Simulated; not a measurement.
Values are calculated unless marked as measured or tabulated.
All-electron atom: Rf V in [Rn] 5f14. Level of theory: Dirac Kohn-Sham, AM05, spin-unpolarised, spherical densities, finite nucleus; Fermi nuclear charge, rms radius 5.95 fm (estimated from 0.836 A^(1/3) + 0.57 fm) (a radial shooting solver on a logarithmic mesh with Libxc functionals).

Unscreened Slater integrals over Kohn-Sham orbitals (cm^-1). Large and small components are both included. Empty in this configuration: 6d3/2.

\begin{tabular}{lr}
integral & value \\ \hline
F0(5f7/2,5f7/2) & 210630 \\
F2(5f7/2,5f7/2) & 105040 \\
F4(5f7/2,5f7/2) & 68911 \\
F6(5f7/2,5f7/2) & 50743 \\
F0(5f7/2,5f5/2) & 213580 \\
F2(5f7/2,5f5/2) & 106540 \\
F4(5f7/2,5f5/2) & 69929 \\
G2(5f7/2,5f5/2) & 106310 \\
G4(5f7/2,5f5/2) & 69808 \\
G6(5f7/2,5f5/2) & 51426 \\
F0(5f7/2,6p3/2) & 153980 \\
F2(5f7/2,6p3/2) & 63418 \\
G2(5f7/2,6p3/2) & 35764 \\
G4(5f7/2,6p3/2) & 27257 \\
F0(5f7/2,6p1/2) & 175700 \\
G4(5f7/2,6p1/2) & 41498 \\
F0(5f7/2,6d3/2) & 123110 \\
F2(5f7/2,6d3/2) & 40258 \\
G3(5f7/2,6d3/2) & 15900 \\
G5(5f7/2,6d3/2) & 12229 \\
F0(5f5/2,5f5/2) & 216660 \\
F2(5f5/2,5f5/2) & 108200 \\
F4(5f5/2,5f5/2) & 71087 \\
F0(5f5/2,6p3/2) & 154960 \\
F2(5f5/2,6p3/2) & 62481 \\
G2(5f5/2,6p3/2) & 33702 \\
G4(5f5/2,6p3/2) & 25924 \\
F0(5f5/2,6p1/2) & 177210 \\
G2(5f5/2,6p1/2) & 54452 \\
F0(5f5/2,6d3/2) & 123590 \\
F2(5f5/2,6d3/2) & 39260 \\
G1(5f5/2,6d3/2) & 18347 \\
G3(5f5/2,6d3/2) & 14802 \\
F0(6p3/2,6p3/2) & 132640 \\
F2(6p3/2,6p3/2) & 72977 \\
F0(6p3/2,6p1/2) & 143200 \\
G2(6p3/2,6p1/2) & 70362 \\
F0(6p3/2,6d3/2) & 112690 \\
F2(6p3/2,6d3/2) & 57690 \\
G1(6p3/2,6d3/2) & 68461 \\
G3(6p3/2,6d3/2) & 43011 \\
F0(6p1/2,6p1/2) & 158360 \\
F0(6p1/2,6d3/2) & 118060 \\
G1(6p1/2,6d3/2) & 51025 \\
F0(6d3/2,6d3/2) & 100570 \\
F2(6d3/2,6d3/2) & 54532 \\
\end{tabular}

Time and hardware: the calculation behind this took 0.21 s of wall time on one thread (processor not recorded).
